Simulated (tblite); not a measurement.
Run record: tight-binding relaxation, `N([C@@H]1CCC[AsH]C1)[SiH3]`.

Computed with GFN2-xTB geometry optimisation, gas phase (tblite 0.8.0). Start geometry: from a force field or distance geometry. A driver script takes a list of jobs; this job's settings line and coordinates (Å) are shown.

Command:
```bash
OMP_NUM_THREADS=1 python probes_run.py task.json out
```

Input:
```
{"job": {"kind": "relax", "xc": "GFN2-xTB", "basis": "xTB"}, "charge": 0, "multiplicity": 1}
Si    -2.698900    -0.076500     0.662300
N     -1.393300     0.731600    -0.245600
C     -0.440200    -0.201600    -0.808700
C      0.243000    -1.066800     0.174900
C      1.060700    -0.352700     1.213500
C      2.419800    -0.049800     0.590500
As     2.021500     1.339000    -0.769600
C      0.482600     0.561100    -1.727400
H     -2.596400     0.373600     2.071000
H     -3.997700     0.458000     0.163700
H     -2.688700    -1.530800     0.537900
H     -1.856600     1.216400    -1.043500
H     -1.047900    -0.874700    -1.464100
H      0.832800    -1.834800    -0.368400
H     -0.563600    -1.611900     0.743200
H      1.247800    -0.914700     2.142200
H      0.616100     0.629700     1.521000
H      2.789700    -0.932700     0.003300
H      3.160000     0.293500     1.337500
H      1.546700     2.603200     0.045900
H     -0.048600     1.377300    -2.265700
H      0.900900    -0.117100    -2.514800
```

Output:
```
step      E/eV     max force
  0    -676.14085    2.400
  1    -676.44871    1.758
  2    -676.62137    0.981
  3    -676.74406    0.747
  4    -676.81171    0.573
  5    -676.85487    0.559
  6    -676.88956    0.498
  7    -676.92362    0.395
  8    -676.94439    0.319
  9    -676.95649    0.269
... (130 lines left out)
140    -677.29307    0.015
141    -677.29311    0.014
142    -677.29315    0.011
143    -677.29318    0.012
144    -677.29321    0.012
145    -677.29324    0.014
146    -677.29328    0.016
147    -677.29332    0.012
148    -677.29336    0.012
149    -677.29338    0.010
```

«max force» is the largest atomic force in eV/Å.

Summary of the converged run: energy lowered by 26.6 kcal/mol over 149 steps; largest atomic force 0.010 eV/Å at the end.

Task: Give the final coordinates.

Result: 0.682 Å rms from the input after alignment:
```
atom  x, y, z in Å
Si1   -2.8628    0.0893    0.5216
N2    -1.3840    0.5297   -0.2219
C3    -0.4501   -0.4065   -0.7981
C4     0.3368   -1.2035    0.2570
C5     1.1734   -0.3322    1.1889
C6     2.3453    0.3298    0.4774
As7    1.8045    1.5427   -0.9928
C8     0.4743    0.3066   -1.7837
H9    -2.7498   -0.6987    1.7633
H10   -3.5038    1.3685    0.8167
H11   -3.5856   -0.7153   -0.4653
H12   -0.9131    1.3617    0.1099
H13   -1.0568   -1.1322   -1.3598
H14    0.9862   -1.9180   -0.2567
H15   -0.3843   -1.7695    0.8519
H16    1.5531   -0.9573    2.0042
H17    0.5306    0.4302    1.6403
H18    2.9948   -0.4394    0.0450
H19    2.9506    0.8905    1.1969
H20    0.8252    2.3255   -0.1409
H21   -0.1372    0.8574   -2.5049
H22    1.0422   -0.4400   -2.3498
```

Time: 1.1 s wall. Hardware: an Intel Xeon 6975P-C with one thread, shared host with 192 logical CPUs at a one-minute load of 60.
Labels such as C1 count atoms from 1, the log's own numbers from 0.
